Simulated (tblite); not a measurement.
Write Cartesian coordinates for `N#C[CH]C1=COC(=O)C1` [radical] as optimised with GFN2-xTB. (Doublet state.)

```
atom  x, y, z in Å
N1     2.8750   -1.9591    0.0389
C2     2.3139   -0.9687    0.2254
C3     1.6387    0.2190    0.4471
C4     0.2753    0.3433    0.2355
C5    -0.4957    1.4687    0.4183
O6    -1.7982    1.2761    0.1244
C7    -1.9930   -0.0201   -0.2841
O8    -3.0640   -0.4353   -0.6003
C9    -0.6550   -0.7331   -0.2435
H10    2.2122    1.0650    0.7947
H11   -0.2175    2.4507    0.7511
H12   -0.3959   -1.1145   -1.2332
H13   -0.7004   -1.5916    0.4296
```

Any rigid rotation of these coordinates is as good. Atoms count from 1 in this order. The 5-membered ring C4–C5–O6–C7–C9 has internal angles of 102.6° to 113.3° (sum 540°, against 540° for a flat polygon); it is planar, 0.00 Å rms from its mean plane, widest ring torsion 0°. The C–O distances run from 1.191 Å (C7=O8, drawn double) to 1.373 Å (O6–C7, drawn single), a spread of 0.182 Å. C5 (carbon bonded to C, O and H) is planar (angles 130.1°, 116.6° and 113.3°, sum 360.0°, 0.00 Å off the plane of its three neighbours). The C–C distances run from 1.376 Å (C4=C5, drawn double in one of several resonance forms) to 1.517 Å (C7–C9, drawn single), a spread of 0.141 Å.

Bonds between heavy atoms (Å): N1≡C2 1.154, C2–C3 1.384, C3–C4 1.385, C4=C5 1.376, C5–O6 1.349, O6–C7 1.373, C7=O8 1.191, C7–C9 1.517, C4–C9 1.501.

Computed geometry: GFN2-xTB, gas phase. This method treats the open shell by occupation alone, without spin polarisation.

Point group: Cs (every atom within 0.08 Å of its image). Its GFN2-xTB frequencies are all real (lowest 95 cm⁻¹). Torsions: C2–C3–C4–C5 180°. 3 starts were optimised and ended at 0.00, 0.31 and 0.31 kcal/mol (GFN2-xTB); the lowest of these is shown.

One conformer stands for the species.

Wall time of the runs with 13 atoms in the input: GFN2-xTB geometry optimisation, 0.1 s; GFN2-xTB harmonic vibrations run, 0.28 s. They ran on one thread of Arm Neoverse V2. The times give a sense of scale, and aren't a controlled comparison. The hosts were shared, so the times are rough.
